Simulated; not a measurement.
Reactions of `[SiH3][NH][SnH3]`.

Isolated molecules relaxed with PBE0-D4/def2-TZVP; ΔE leaves out vibrations. CCSD(T)/CBS adds triple-zeta CCSD(T) − MP2 to the extrapolated MP2 energy (def2 sets, frozen cores). This one scheme is used for every species. Functionals use def2-TZVPP. B3LYP here is the variant with VWN-RPA as its local correlation; programs differ in this. Elements past krypton have def2 core potentials. For Br, Sn, Te outer-core shells are correlated without core-valence functions, which leaves a few kJ/mol of doubt a bond. Scalar relativity is left out up to krypton. One conformer a species, not always the lowest.

```json
{"reaction": "`[SiH3][NH][SnH3]` + `OC(F)(F)F` → `FC(F)(F)[O][SnH3]` + `N[SiH3]`", "CCSD(T)/CBS(def2) (eV)": "-0.37"}
{"reaction": "`[SiH3][NH][SnH3]` + `C#CN` → `C#C[NH][SnH3]` + `N[SiH3]`", "CCSD(T)/CBS(def2) (eV)": "-0.01"}
{"reaction": "`[SiH3][NH][SnH3]` + `N=C(O)F` → `N=C(F)O[SiH3]` + `[NH2][SnH3]`", "CCSD(T)/CBS(def2) (eV)": "-0.06"}
{"reaction": "`[SiH3][NH][SnH3]` + `NCF` → `FC[NH][SnH3]` + `N[SiH3]`", "CCSD(T)/CBS(def2) (eV)": "0.13"}
{"reaction": "`[SiH3][NH][SnH3]` + `C#CC=O` → `C#CC(=O)[SiH3]` + `[NH2][SnH3]`", "CCSD(T)/CBS(def2) (eV)": "0.79"}
{"reaction": "`[SiH3][NH][SnH3]` + HCl → `[Cl][SnH3]` + `N[SiH3]`", "CCSD(T)/CBS(def2) (eV)": "?"}
{"reaction": "`[SiH3][NH][SnH3]` + `O[Si]Br` → `[SiH3]O[Si]Br` + `[NH2][SnH3]`", "CCSD(T)/CBS(def2) (eV)": "?"}
{"reaction": "`[SiH3][NH][SnH3]` + `O=C[TeH]` → `O=C[Te][SiH3]` + `[NH2][SnH3]`", "CCSD(T)/CBS(def2) (eV)": "-0.02"}
{"reaction": "`[SiH3][NH][SnH3]` + `C=N[SiH2]N` → `C=N[SiH](N)[SiH3]` + `[NH2][SnH3]`", "CCSD(T)/CBS(def2) (eV)": "?"}
{"reaction": "`[SiH3][NH][SnH3]` + `C[SiH2]N` → `C[SiH2][NH][SnH3]` + `N[SiH3]`", "CCSD(T)/CBS(def2) (eV)": "-0.02"}
```

(1) Fill in the missing values. (An estimate is asked.)

Largest T1 diagnostic: 0.016, for `O=C[TeH]`.

Results:

(1) Computed: `[SiH3][NH][SnH3]` + HCl → `[Cl][SnH3]` + `N[SiH3]`: -0.87 eV; `[SiH3][NH][SnH3]` + `O[Si]Br` → `[SiH3]O[Si]Br` + `[NH2][SnH3]`: -0.41 eV; `[SiH3][NH][SnH3]` + `C=N[SiH2]N` → `C=N[SiH](N)[SiH3]` + `[NH2][SnH3]`: +0.66 eV.

Wall times of runs on species here (2 to 13 atoms): PBE0-D4/def2-TZVPP single point (23 runs), 0.2 to 9.6 s each; PBE0-D4/def2-TZVP relaxation (23 runs), 0.65 s to 1.9 min each; CCSD(T)/def2-TZVPP single point (23 runs), 0.25 s to 6.6 min each; PBE0-D4/def2-TZVP vibrational analysis (19 runs), 1.5 s to 3.4 min each. They ran on 2 to 4 threads of various AMD EPYC, Arm Neoverse and Intel Xeon processors (where recorded). Some hosts were shared, so the times are rough. The program was a development build.
